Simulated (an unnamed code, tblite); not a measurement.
Series CdX2: vertical triplet (eV) at several levels, gas phase, relaxed structures; the unnamed code, xTB through tblite. Core potentials for Cd, I in the def2 sets, no spin–orbit coupling. xTB has no spin-polarisation term. A dash marks a value that wasn't run or was left out as unsound. The structures are stationary points that may keep the symmetry of their start. Remarks come from the PBE and PBE0 runs and from stability tests at other levels; not every state was tested. HOMO above LUMO (over both spins in singlets and doublets, within one spin in higher multiplets; at PBE or PBE0), or a gap under 0.15 eV within one spin, warns that the state may not be the lowest or that an electron is smeared out.

```tsv
species	state	geometry	GFN1-xTB	GFN2-xTB	PBE-D4/def2-TZVP	r2SCAN-D4/def2-TZVP	PBE0-D4/def2-TZVP	remarks
CdI2	singlet	PBE0-D4/def2-TZVP	4.61	5.61	3.48	3.71	3.92	gap within one spin near zero at PBE or PBE0 (triplet)
CdH2	singlet	PBE-D4/def2-TZVP	–	–	5.32	5.38	5.47	–
Cd(OH)2 (CdO2H2)	singlet	PBE0-D4/def2-TZVP	4.81	4.45	4.19	4.36	4.69	gap within one spin near zero at PBE or PBE0 (triplet)
Cd(CN)2 (CdC2N2)	singlet	r2SCAN-D4/def2-SVP	4.98	4.49	5.56	5.53	5.64	–
Cd(NH2)2 (CdN2H4)	singlet	r2SCAN-D4/def2-TZVP	3.54	4.04	–	–	4.53	gap within one spin near zero at PBE or PBE0 (triplet), HOMO above LUMO (triplet)
CdMe2 (C2H6Cd)	singlet	PBE0-D4/def2-TZVP	4.59	4.95	4.91	4.92	5.08	–
Cd(vinyl)2 (C4H6Cd)	singlet	PBE0-D4/def2-SVP	3.80	3.75	4.22	3.92	4.05	–
```

Q: Estimate the rows for CdF2 (singlet, PBE0-D4/def2-TZVP geometry); CdCl2 (singlet, PBE0-D4/def2-TZVP geometry); Cd(OMe)2 (C2H6CdO2) (singlet, B3LYP-D4/def2-SVP geometry).

A: 
```
            species    state           geometry  GFN1-xTB  GFN2-xTB  PBE-D4/def2-TZVP  r2SCAN-D4/def2-TZVP  PBE0-D4/def2-TZVP                                                 remarks
               CdF2  singlet  PBE0-D4/def2-TZVP      3.83      4.55              4.95                 5.17               5.56                                                       –
              CdCl2  singlet  PBE0-D4/def2-TZVP      5.00      4.77              4.50                 4.78               5.04  gap within one spin near zero at PBE or PBE0 (triplet)
Cd(OMe)2 (C2H6CdO2)  singlet  B3LYP-D4/def2-SVP      3.87      3.49              3.15                 3.30               3.67                                                       –
```

Over the 8 species that have every level, the mean is 4.44 at GFN1-xTB, 4.51 at GFN2-xTB, 4.37 at PBE-D4/def2-TZVP, 4.46 at r2SCAN-D4/def2-TZVP, 4.71 at PBE0-D4/def2-TZVP.

Timing: runs on various Arm Neoverse and Intel Xeon processors. For example: r2SCAN-D4/def2-TZVP single point in the unnamed code (29 runs, 3 to 11 atoms), 1.2 to 55 s each on 4 threads; PBE-D4/def2-TZVP relaxation in the unnamed code (3 atoms), 4.6 s on 4 threads; r2SCAN-D4/def2-SVP relaxation in the unnamed code (5 atoms), 4.9 s on 4 threads; PBE0-D4/def2-TZVP single point in the unnamed code (30 runs, 3 to 11 atoms), 0.8 to 38 s each on 4 threads; PBE0-D4/def2-SVP relaxation in the unnamed code (11 atoms), 36 s on 4 threads. The hosts were shared, and the unnamed code was a development build.
